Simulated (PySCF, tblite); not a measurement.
Parent: `[CH3:1][CH:2]([CH3:3])[CH2:4][C@H:5]([CH3:6])[C:7](=[O:8])[Cl:9]` with C1–C2–C4–C5 -173°, C2–C4–C5–C6 178°, C4–C5–C7–O8 -123°, C7H13ClO.

Computed geometry: GFN2-xTB, gas phase. One conformer each, not checked by frequencies here.

```
coordinate of the parent    value
                   C1–C2  1.528 Å
                   C2–C3  1.527 Å
                   C2–C4  1.534 Å
                   C4–C5  1.534 Å
                   C5–C6  1.532 Å
                   C5–C7  1.499 Å
                   C7=O8  1.185 Å
                  C7–Cl9  1.773 Å
                C1–C2–C3   110.1°
                C1–C2–C4   109.3°
                C3–C2–C4   111.9°
                C2–C4–C5   114.0°
                C4–C5–C6   110.9°
                C4–C5–C7   111.2°
                C6–C5–C7   109.5°
                C5–C7–O8   128.0°
               C5–C7–Cl9   113.0°
               O8–C7–Cl9   119.0°
```

Problem. How does the shared frame change in `[CH3:1][CH2:2][CH2:3][C@H:4]([CH3:5])[C:6](=[O:7])[Cl:8]` with C1–C2–C3–C4 180°, C2–C3–C4–C5 -173°, C3–C4–C6–O7 25°, C6H11ClO? Atoms pair as C2 = C2, C3 = C1, C4 = C3, C5 = C4, C6 = C5, C7 = C6, O8 = O7, Cl9 = Cl8 (parent first).

Solution. 
```
   parent   relative  value in the relative  change
    C2–C3      C2–C1                1.524 Å  -0.003
    C2–C4      C2–C3                1.527 Å  -0.007
    C4–C5      C3–C4                1.531 Å  -0.003
    C5–C6      C4–C5                1.536 Å  +0.004
    C5–C7      C4–C6                1.499 Å   0.000
    C7=O8      C6=O7                1.183 Å  -0.002
   C7–Cl9     C6–Cl8                1.779 Å  +0.006
 C3–C2–C4   C1–C2–C3                 111.2°    -0.7
 C2–C4–C5   C2–C3–C4                 112.5°    -1.5
 C4–C5–C6   C3–C4–C5                 111.5°    +0.6
 C4–C5–C7   C3–C4–C6                 110.4°    -0.8
 C6–C5–C7   C5–C4–C6                 106.9°    -2.6
 C5–C7–O8   C4–C6–O7                 128.9°    +0.9
C5–C7–Cl9  C4–C6–Cl8                 111.8°    -1.2
O8–C7–Cl9  O7–C6–Cl8                 119.2°    +0.2
```

Of the parent's bonds, C2–C4 and C7–Cl9 change most and about equally (-0.007 to +0.006 Å). Point group C1 → C1.

Problem. How does the shared frame change in `[CH3:1][CH:2]([CH3:3])[CH2:4][C@:5]([CH3:6])([F:7])[C:8](=[O:9])[Cl:10]` with C1–C2–C4–C5 -169°, C2–C4–C5–C6 167°, C4–C5–C8–O9 130°, C7H12ClFO? Atoms pair as C1 = C1, C2 = C2, C3 = C3, C4 = C4, C5 = C5, C6 = C6, C7 = C8, O8 = O9, Cl9 = Cl10 (parent first).

Solution. 
```csv
parent,relative,value in the relative,change
C1–C2,C1–C2,1.528 Å,0.000
C2–C3,C2–C3,1.525 Å,-0.002
C2–C4,C2–C4,1.535 Å,+0.001
C4–C5,C4–C5,1.534 Å,0.000
C5–C6,C5–C6,1.532 Å,0.000
C5–C7,C5–C8,1.515 Å,+0.016
C7=O8,C8=O9,1.181 Å,-0.004
C7–Cl9,C8–Cl10,1.771 Å,-0.002
C1–C2–C3,C1–C2–C3,109.8°,-0.3
C1–C2–C4,C1–C2–C4,108.9°,-0.4
C3–C2–C4,C3–C2–C4,112.2°,+0.3
C2–C4–C5,C2–C4–C5,114.9°,+0.9
C4–C5–C6,C4–C5–C6,111.5°,+0.6
C4–C5–C7,C4–C5–C8,115.0°,+3.8
C6–C5–C7,C6–C5–C8,107.6°,-1.9
C5–C7–O8,C5–C8–O9,128.0°,0.0
C5–C7–Cl9,C5–C8–Cl10,111.9°,-1.1
O8–C7–Cl9,O9–C8–Cl10,120.0°,+1.0
```

Of the parent's bonds, C5–C7 changes most (+0.016 Å). Bonds of the relative outside the shared frame: C5–F7 1.386 Å. Point group C1 → C1.

Problem. How does the shared frame change in `[CH3:1][C@@H:2]([CH2:3][C:4]([F:5])([F:6])[F:7])[C:8](=[O:9])[Cl:10]` with C1–C2–C3–C4 -161°, C1–C2–C8–O9 -94°, C5H6ClF3O? Atoms pair as C2 = C4, C4 = C3, C5 = C2, C6 = C1, C7 = C8, O8 = O9, Cl9 = Cl10 (parent first).

Solution. 
| parent | relative | value in the relative | change |
| --- | --- | --- | --- |
| C2–C4 | C4–C3 | 1.517 Å | -0.017 |
| C4–C5 | C3–C2 | 1.534 Å | 0.000 |
| C5–C6 | C2–C1 | 1.534 Å | +0.002 |
| C5–C7 | C2–C8 | 1.510 Å | +0.011 |
| C7=O8 | C8=O9 | 1.184 Å | -0.001 |
| C7–Cl9 | C8–Cl10 | 1.759 Å | -0.014 |
| C2–C4–C5 | C4–C3–C2 | 111.1° | -2.9 |
| C4–C5–C6 | C3–C2–C1 | 111.2° | +0.3 |
| C4–C5–C7 | C3–C2–C8 | 109.9° | -1.3 |
| C6–C5–C7 | C1–C2–C8 | 107.2° | -2.3 |
| C5–C7–O8 | C2–C8–O9 | 127.3° | -0.7 |
| C5–C7–Cl9 | C2–C8–Cl10 | 111.9° | -1.1 |
| O8–C7–Cl9 | O9–C8–Cl10 | 120.6° | +1.6 |

Of the parent's bonds, C2–C4 changes most (-0.017 Å). Bonds of the relative outside the shared frame: C4–F5 1.340, C4–F6 1.338, C4–F7 1.345 Å. Point group C1 → C1.

Problem. How does the shared frame change in `[CH3:1][CH2:2][C@H:3]([CH3:4])[C:5](=[O:6])[Cl:7]` with C1–C2–C3–C4 -175°, C2–C3–C5–O6 -119°, C5H9ClO? Atoms pair as C2 = C1, C4 = C2, C5 = C3, C6 = C4, C7 = C5, O8 = O6, Cl9 = Cl7 (parent first).

Solution. 
| parent | relative | value in the relative | change |
| --- | --- | --- | --- |
| C2–C4 | C1–C2 | 1.524 Å | -0.010 |
| C4–C5 | C2–C3 | 1.535 Å | +0.001 |
| C5–C6 | C3–C4 | 1.531 Å | -0.001 |
| C5–C7 | C3–C5 | 1.500 Å | +0.001 |
| C7=O8 | C5=O6 | 1.185 Å | 0.000 |
| C7–Cl9 | C5–Cl7 | 1.773 Å | 0.000 |
| C2–C4–C5 | C1–C2–C3 | 112.2° | -1.8 |
| C4–C5–C6 | C2–C3–C4 | 111.2° | +0.3 |
| C4–C5–C7 | C2–C3–C5 | 111.0° | -0.2 |
| C6–C5–C7 | C4–C3–C5 | 109.9° | +0.4 |
| C5–C7–O8 | C3–C5–O6 | 128.0° | 0.0 |
| C5–C7–Cl9 | C3–C5–Cl7 | 113.0° | 0.0 |
| O8–C7–Cl9 | O6–C5–Cl7 | 119.0° | 0.0 |

Of the parent's bonds, C2–C4 changes most (-0.010 Å). Point group C1 → C1.

On one thread of Intel Xeon Platinum 8259CL (where recorded): GFN2-xTB geometry optimisation in tblite, 1.3 s. Some hosts were shared with other jobs.
